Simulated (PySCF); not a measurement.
A GIAO shielding run with PySCF 2.14 (density fitting, non-relativistic, gas phase) on `InChI=1S/C6H11NSi2/c1-3-4-5-6-9(8)7-2/h1,7,9H,4H2,2,8H3/t9-/m0/s1`:

```
$ OMP_NUM_THREADS=1 python probes_run.py task.json out

{"job": {"kind": "nmr", "xc": "PBE0", "basis": "pcSseg-1"}, "charge": 0, "multiplicity": 1}
C      4.233465     1.268161    -0.331919
C      3.408637     1.338901     0.549520
C      2.416656     1.430787     1.620173
C      1.180612     0.702440     1.344540
C      0.144814     0.097339     1.125207
Si    -1.377744    -0.846348     0.684399
Si    -0.656758    -2.519198    -0.795850
N     -2.635993     0.093503    -0.041283
C     -2.549232     0.687715    -1.354281
H      4.962679     1.200707    -1.117616
H      2.179199     2.493450     1.806994
H      2.857691     1.052127     2.559731
H     -1.939290    -1.417040     1.944717
H      0.250610    -3.461582    -0.070047
H     -1.816369    -3.293069    -1.341139
H      0.100323    -1.925746    -1.941839
H     -3.245663     0.597481     0.594277
H     -3.550125     0.824474    -1.796429
H     -2.032734     1.666536    -1.375851
H     -1.992822     0.019412    -2.031652
```

Hardware: 1 thread of an Arm Neoverse N1, shared host. The job also computes population analyses, field gradients.

Q: How large is the calculation?

A: 82 electrons, 222 basis functions and 1190 auxiliary functions.

Q: How long does it take, and how much memory does it need?

A: 88 s of wall time, with 15 SCF cycles and 5 response iterations; peak memory 0.96 GiB. Times on a shared host scatter by some tens of per cent.
